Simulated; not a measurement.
Reactions of CH₄Cl₂SSn, SMILES `[CH3][Sn]([SH])([Cl])[Cl]`.

Isolated molecules relaxed with PBE0-D4/def2-TZVP; ΔE leaves out vibrations. CBS: MP2 limit from def2 TZ/QZ plus the TZ coupled-cluster correction, frozen cores. This one scheme is used for every species. Triplets are unrestricted, without spin–orbit coupling. Elements past krypton have def2 core potentials. For Hf, Se, Sn outer-core shells are correlated without core-valence functions, which leaves a few kJ/mol of doubt a bond. Scalar relativity is left out up to krypton. One conformer a species, not always the lowest.

```json
{"reaction": "`[CH3][Sn]([SH])([Cl])[Cl]` → Cl₂ + `[CH3][Sn][SH]`", "MP2/CBS(def2) (eV)": "4.26", "CCSD/CBS(def2) (eV)": "4.08"}
{"reaction": "`[CH3][Sn]([SH])([Cl])[Cl]` + CH₃OH → `C[O][Sn]([CH3])([SH])[Cl]` + HCl", "MP2/CBS(def2) (eV)": "0.66", "CCSD/CBS(def2) (eV)": "0.66"}
{"reaction": "`[CH3][Sn]([SH])([Cl])[Cl]` → `[CH2]` (triplet) + `[SH][SnH]([Cl])[Cl]`", "MP2/CBS(def2) (eV)": "5.24", "CCSD/CBS(def2) (eV)": "4.91"}
{"reaction": "`[CH3][Sn]([SH])([Cl])[Cl]` + H₂ → `[SH][SnH]([Cl])[Cl]` + CH₄", "MP2/CBS(def2) (eV)": "-0.07", "CCSD/CBS(def2) (eV)": "-0.22"}
{"reaction": "`[CH3][Sn]([SH])([Cl])[Cl]` + `COC(C)(C)C` → `C[O][Sn]([CH3])([SH])[Cl]` + `CC(C)(C)Cl`", "MP2/CBS(def2) (eV)": "0.42", "CCSD/CBS(def2) (eV)": "0.50"}
{"reaction": "`[CH3][Sn]([SH])([Cl])[Cl]` + `[Cl][SnH2][SeH]` → `C[Se][SnH2][Cl]` + `[SH][SnH]([Cl])[Cl]`", "MP2/CBS(def2) (eV)": "0.61", "CCSD/CBS(def2) (eV)": "0.58"}
{"reaction": "`[CH3][Sn]([SH])([Cl])[Cl]` + `C[O][Hf]([OH])([OH])[SeH]` → `C[O][Hf]([OH])([SeH])[O]C` + `[SH][SnH]([Cl])[Cl]`", "MP2/CBS(def2) (eV)": "1.14", "CCSD/CBS(def2) (eV)": "1.01"}
```

(1) Give the CCSD(T)/CBS values in the same order. (Best estimate.)

Largest T1 diagnostic: 0.015, for `[CH3][Sn][SH]`.

Answers

(1) Computed: 4.08, 0.63, 5.05, -0.17, 0.46, 0.58, 1.03 eV.

Wall times of runs on species here (2 to 18 atoms): PBE0-D4/def2-TZVP relaxation (16 runs), 0.15 s to 2.7 min each on 2 to 4 threads, plus one NVIDIA H100 GPU for 5 of the runs; PBE0-D4/def2-TZVP vibrational analysis (14 runs), 0.15 s to 2.9 min each on 2 to 4 threads, plus one NVIDIA H100 GPU for 3 of the runs. They ran on various AMD EPYC, Arm Neoverse and Intel Xeon processors (where recorded). Some hosts and some GPUs were shared with other jobs. The program was a development build.
